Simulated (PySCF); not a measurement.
Nonlinear optical response: SMILES C=C1CCCC1=C, C7H10

Geometry (Å), atoms numbered from 1 in this order:
```xyz
17

C     1.990   -0.947   -0.147
C     0.733   -0.519   -0.130
C    -0.479   -1.409   -0.224
C    -1.607   -0.564    0.371
C    -1.234    0.864   -0.031
C     0.273    0.867   -0.011
C     1.027    1.954    0.104
H     2.826   -0.273   -0.083
H     2.225   -1.995   -0.226
H    -0.685   -1.622   -1.277
H    -0.340   -2.359    0.291
H    -1.597   -0.653    1.459
H    -2.591   -0.860    0.010
H    -1.578    1.069   -1.049
H    -1.661    1.618    0.628
H     2.102    1.909    0.107
H     0.589    2.933    0.198
```

Computed, not measured: quadratic response B3LYP/def2-SVPD first hyperpolarisability, Taylor convention, gas phase (PySCF). Geometry: GFN2-xTB.

Q: What is the first hyperpolarisability, and how does it disperse?

A: In au, Taylor convention; the vector part is βᵢ = ⅓ Σⱼ (βᵢⱼⱼ + βⱼᵢⱼ + βⱼⱼᵢ); β∥ is 3/5 of the vector part along the dipole, the dipole points from − to +:
```csv
process,λ (nm),β vector norm,β∥,β HRS,depolarisation ratio
"static β(0;0,0)",∞,31.6,18.7,13.8,4.28
"second harmonic β(−2ω;ω,ω)",1064,41.8,24.6,17.3,6.19
"Pockels β(−ω;ω,0)",1064,34.6,20.4,–,–
"second harmonic β(−2ω;ω,ω)",800,53.1,31.1,21.5,6.89
"Pockels β(−ω;ω,0)",800,37.2,21.9,–,–
```

Q: Which lowest excitations, dipole and polarisabilities go with it?

A: S1 4.94 eV (f = 0.210); S2 5.96 eV (f = 0.000); S3 6.20 eV (f = 0.068); dipole 0.69 D; isotropic α 82.8 au static, 83.8 au at 1064 nm, 84.6 au at 800 nm, 87.3 au at 532 nm, 91.9 au at 400 nm.

The PySCF run behind this (17 atoms in its input) took 62 s of wall time on one thread of Arm Neoverse N1, with a peak memory of 0.74 GiB. The host was shared, so the time is rough.
